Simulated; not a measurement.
Consider the redistribution: `O[SiH]1BO1` + `O[SiH](O)C[SiH2]F` → `B1O[SiH2]1` + `O[SiH](O)C[SiH](O)F`.

Computed with an electronic-structure code on PBE0-D4/def2-TZVP structures; ΔE is electronic, products minus reactants. CBS: MP2 limit from def2 TZ/QZ plus the TZ coupled-cluster correction, frozen cores. DFT in def2-TZVPP. B3LYP here is the variant with VWN-RPA as its local correlation; programs differ in this. One conformer a species, not always the lowest.

```csv
level,ΔE (kJ/mol),difference from CCSD(T)/CBS
PBE0-D4,-31.2,-1.6
ωB97X-V,-29.2,0.4
PBE,-29.4,0.2
r2SCAN,-31.8,-2.2
B3LYP,-26.5,3.1
MP2/def2-TZVPP,-29.2,0.4
SCS-MP2/def2-TZVPP,-26.6,3.0
CCSD/def2-TZVPP,-28.8,0.8
MP2/def2-QZVPP,-28.4,1.2
SCS-MP2/def2-QZVPP,-25.9,3.7
CCSD(T)/CBS,-29.6,0
```

Largest T1 diagnostic among the species: 0.017.

The D4 term adds −3.8 kJ/mol with B3LYP and −2.1 kJ/mol with PBE0; it sums over pairs of atoms, weighted by their polarisabilities, and B3LYP, whose exchange is more repulsive, gets the larger term. In def2-TZVPP, CCSD(T) changes the Hartree–Fock value by −9.3 kJ/mol (the triples alone add −1.8 kJ/mol) and MP2 changes it by −7.9 kJ/mol.

CCSD(T)/CBS has its own doubt, a few kJ/mol and more with outer-core shells, so smaller differences from it don't rank the levels.

Wall times of runs on species here (6 to 14 atoms): PBE0-D4/def2-TZVPP single point (4 runs), 1.5 to 16 s each on 2 threads, plus one NVIDIA H100 GPU for 2 of the runs; PBE0-D4/def2-TZVP vibrational analysis (2 runs), 34 to 72 s each on 2 threads. They ran on AMD EPYC 7R13 or Arm Neoverse V1. The hosts and some GPUs were shared, and the program was a development build.
